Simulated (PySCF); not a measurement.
A mixed set of molecules.

All values: PBE0/def2-SVPD (PySCF) at PBE0-D3(BJ)/def2-SVP geometries, gas phase, one conformer each. Core orbitals are frozen in the response; Δα² is half the sum of the squared differences of the principal polarisabilities. Atoms past krypton carry effective core potentials. The calculation is non-relativistic apart from the core potentials, for germanium too.

Question: Rank by HOMO energy, lowest first.
A. `C=C(C)/C=N\[SiH2]C(=C)C`
B. `[SiH3]O[SiH2][SiH3]`
C. `[H]/N=C/[C@@H]1[C@@H](F)C12CC2`
D. `CC#[N]->[Zr]([Cl])([Cl])([Cl])([Cl])<-[N]#CC`
E. `CC(C)SC1CC1`

Answer: B (-7.98 eV), C (-7.72 eV), D (-7.38 eV), A (-6.80 eV), E (-6.31 eV).

Question: Rank by HOMO–LUMO gap, highest first.
A. `F[C@@H]1[C@H](C21CC2)/C=N/[H]`
B. `C=C(C)/C=N\[SiH2]C(=C)C`
C. `C1(CC1)C([SiH2]/N=C\C)=C`
D. `C1C([N]([SiH3])[GeH3])C1`
E. `C(C)(C)SC1CC1`

Answer: A (7.31 eV), D (7.11 eV), E (6.93 eV), C (6.18 eV), B (5.33 eV).

Question: Rank by dipole moment, lowest first.
A. `[SiH3:1][O:2][SiH2:3][SiH3:4]` with Si1–O2–Si3–Si4 -13°
B. `[SiH3:1][N:2]([GeH3:3])[CH:4]1[CH2:5][CH2:6]1` with Si1–N2–C4–C5 -131°
C. `[H]/[N:1]=[CH:2]/[C@@H:3]1[C@@H:4]([F:5])[C:6]12[CH2:7][CH2:8]2` with N1–C2–C3–C4 -147°
D. `[CH2:1]=[C:2]([CH3:3])/[CH:4]=[N:5]\[SiH2:6][C:7](=[CH2:8])[CH3:9]` with C1–C2–C4–N5 -38°, C4–N5–Si6–C7 98°, N5–Si6–C7–C8 -1°
E. `[CH3:1][CH:2]([CH3:3])[S:4][CH:5]1[CH2:6][CH2:7]1` with C1–C2–S4–C5 65°, C2–S4–C5–C6 70°

Answer: A (0.31 D), B (0.86 D), E (1.72 D), D (2.14 D), C (3.01 D).

All values together:

```
                                      SMILES      formula  μ (D)  HOMO (eV)  LUMO (eV)  α (Å³)  Δα (Å³)  electrons  α per electron (Å³)  ΔSCF removal energy (eV)
                      [SiH3][N]([GeH3])C1CC1   C3H11GeNSi   0.86      -6.84       0.27   14.77     3.15         82                0.180                      8.52
              [H]/N=C/[C@@H]1[C@@H](F)C12CC2       C6H8FN   3.01      -7.72      -0.41   11.48     3.96         60                0.191                         –
CC#[N]->[Zr]([Cl])([Cl])([Cl])([Cl])<-[N]#CC  C4H6Cl4N2Zr   0.35      -7.38      -2.16   25.03     5.83        152                0.165                         –
                         [SiH3]O[SiH2][SiH3]       H8OSi3   0.31      -7.98      -0.62   13.10     2.60         58                0.226                      9.85
                                 CC(C)SC1CC1       C6H12S   1.72      -6.31       0.62   13.88     4.52         64                0.217                      8.27
                      C=C([SiH2]/N=C\C)C1CC1     C7H13NSi   1.64      -6.82      -0.64   17.69     6.99         76                0.233                      8.40
                     C=C(C)/C=N\[SiH2]C(=C)C     C7H13NSi   2.14      -6.80      -1.47   17.89     5.50         76                0.235                      8.50
```

Conformers: `[SiH3:1][N:2]([GeH3:3])[CH:4]1[CH2:5][CH2:6]1` with Si1–N2–C4–C5 -131°; `[H]/[N:1]=[CH:2]/[C@@H:3]1[C@@H:4]([F:5])[C:6]12[CH2:7][CH2:8]2` with N1–C2–C3–C4 -147°; `[SiH3:1][O:2][SiH2:3][SiH3:4]` with Si1–O2–Si3–Si4 -13°; `[CH3:1][CH:2]([CH3:3])[S:4][CH:5]1[CH2:6][CH2:7]1` with C1–C2–S4–C5 65°, C2–S4–C5–C6 70°; `[CH2:1]=[C:2]([SiH2:3]/[N:4]=[CH:5]\[CH3:6])[CH:7]1[CH2:8][CH2:9]1` with C1–C2–Si3–N4 11°, C2–Si3–N4–C5 144°, C1–C2–C7–C8 155°; `[CH2:1]=[C:2]([CH3:3])/[CH:4]=[N:5]\[SiH2:6][C:7](=[CH2:8])[CH3:9]` with C1–C2–C4–N5 -38°, C4–N5–Si6–C7 98°, N5–Si6–C7–C8 -1°.

A dash marks a removal energy that wasn't run or isn't settled.

Question: By how much does the ΔSCF value exceed −ε(HOMO) over the species that have both?

Answer: By 1.58 to 1.97 eV, 1.76 eV on average, over 5 species.

Cost: 7 timed runs behind this (TDDFT PBE0/def2-SVPD; inputs of 12 to 22 atoms) took 65 s to 12 min of wall time each (median 2.8 min), on one thread of Arm Neoverse V2 or Intel Xeon Platinum 8259CL (where recorded). Some hosts were shared, so the times are rough.
